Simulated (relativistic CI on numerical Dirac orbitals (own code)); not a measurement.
Radial parameters of Po XXV

Calculated at this level of theory: Dirac-Coulomb-Breit CI, separate exchange-only KLI orbitals for each configuration, QED by a radiative potential, unscaled Slater integrals (own radial code, finite nucleus).

Slater integrals F^k, G^k are unscaled and averaged over j, outside the closed core [Kr]; ζ comes from projecting the Hamiltonian with its Breit term on Σ l·s of the shell.

- 4d10 4f13 5s: ζ(4f) = 13958, G^3(4f,5s) = 39706 cm⁻¹; <r>(4f) = 0.4029, <r^2>(4f) = 0.189, <r>(5s) = 0.7223, <r^2>(5s) = 0.5808 (bohr units).
- 4d10 4f12 5s2: F^2(4f,4f) = 257690, F^4(4f,4f) = 166560, F^6(4f,4f) = 121340, ζ(4f) = 14271 cm⁻¹; <r>(4f) = 0.3992, <r^2>(4f) = 0.1854 (bohr units).
- 4d10 4f13 5p: ζ(4f) = 14008, F^2(4f,5p) = 104120, G^2(4f,5p) = 33882, G^4(4f,5p) = 31218, ζ(5p) = 213170 cm⁻¹; <r>(4f) = 0.4027, <r^2>(4f) = 0.1888, <r>(5p) = 0.7762, <r^2>(5p) = 0.6732 (bohr units).

Averages of the first 10 configurations, taken without configuration mixing, which lowers the lowest level and can move excited configurations by several eV; other configurations of the list can lie among them:

```
  Configuration  Parity  States  Average energy above the lowest level (eV)
      4d10 4f14    even       1                                         0.3
   4d10 4f13 5s     odd      28                                        66.6
  4d10 4f12 5s2    even      91                                       142.7
   4d10 4f13 5p    even      84                                       145.8
4d10 4f12 5s 5p     odd    1092                                       219.0
  4d10 4f12 5p2    even    1365                                       301.4
4d10 4f12 5s 5d    even    1820                                       322.6
   4d10 4f13 5d     odd     140                                       246.6
4d10 4f12 5p 5d     odd    5460                                       402.5
   4d9 4f13 5s2     odd     140                                       445.4
```

Run time: the run behind this took 1.4 s of wall time on one thread (processor not recorded).
